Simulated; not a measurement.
The numbers below are computed, except where a source is named.
All-electron atom: U75+ in [Ne] 3s2 3p5 (the NIST ground configuration). Code: a radial shooting solver on a logarithmic mesh with Libxc functionals. Model: Dirac Kohn-Sham, relativistic LDA (MacDonald-Vosko exchange, VWN5 correlation), spin-unpolarised, spherical densities, finite nucleus; open shells fill j = l - 1/2 first; Fermi nuclear charge, rms radius 5.8571 fm.

Radial electron density D(r) = 4 pi r^2 rho(r):

r (bohr)  D(r) (e/bohr)
0.001598          40.56
0.001983          52.13
0.002461          65.84
0.003055          81.41
0.003791          98.07
0.004705          114.4
0.005793          128.1
0.00719           137.8
0.008923          141.1
0.01107           137.4
0.01374           129.2
0.01706           122.2
0.02117           123.0
0.02607           134.5
0.03235           151.9
0.04015           159.8
0.04983           143.8
0.06185           106.6
0.07676           71.92
0.09526           61.24
0.1173            65.99
0.1456            59.92
0.1807            35.89
0.2242            12.75
0.2783            2.442
0.3454           0.2240
0.4286         0.008447

D(r) has 3 maxima, at r = 0.00885, 0.0392, 0.123 bohr, and minima at 0.0188, 0.0938 bohr, inside which lie 2.12, 10.57 electrons.

The run behind this needed 0.06 s on one thread (processor not recorded).
